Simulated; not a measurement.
Computed with an electronic-structure code on PBE0-D4/def2-TZVP structures; ΔE is electronic, products minus reactants. CCSD(T)/CBS is the MP2 limit (def2-TZVPP, def2-QZVPP) plus CCSD(T) − MP2 in def2-TZVPP, frozen cores. This one scheme is used for every species, atoms too. Open shells (•) are unrestricted, without spin–orbit coupling. Spin–orbit coupling would lower the free atoms: a little for C, Cl, Si. One conformer a species, not always the lowest.

`C[SiH](Cl)CN` → 2 C• + Cl• + 8 H• + N• + Si•  (atomization)

```json
{"level": "MP2/def2-TZVPP", "ΔE (kcal/mol)": "1094.5"}
{"level": "CCSD/def2-TZVPP", "ΔE (kcal/mol)": "1069.8"}
```

Question: What does CCSD(T)/CBS give? (An estimate is asked.)

Answer: Computed: +1114.0 kcal/mol. The listed levels differ from it by -19.5, -44.2 kcal/mol.

Largest T1 diagnostic among the species: 0.012.

From PBE to PBE0 (25 % exact exchange), in def2-TZVPP and without D4, ΔE moves by −12.1 kcal/mol: exact exchange takes away binding that semilocal exchange gives to molecules. The D4 term adds +11.0 kcal/mol with B3LYP and +5.8 kcal/mol with PBE0; it sums over pairs of atoms, weighted by their polarisabilities, and B3LYP, whose exchange is more repulsive, gets the larger term.

B3LYP here is the variant with VWN-RPA as its local correlation; programs differ in this.

For atomizations the MP2-based limit and the directly extrapolated one differ by several kJ/mol either way, and by 10 to 25 for some Ge, Se and Sn compounds, so smaller differences from it don't rank the levels.

Wall-clock times of runs on species here (13 atoms): PBE0-D4/def2-TZVPP single point, 3.3 s; PBE0-D4/def2-TZVP relaxation, 26 s; MP2/def2-QZVPP single point, 27 s; CCSD(T)/def2-TZVPP single point, 3.6 min. They ran on 4 threads of Arm Neoverse V2. The hosts were shared, so the times are rough. The program was a development build.
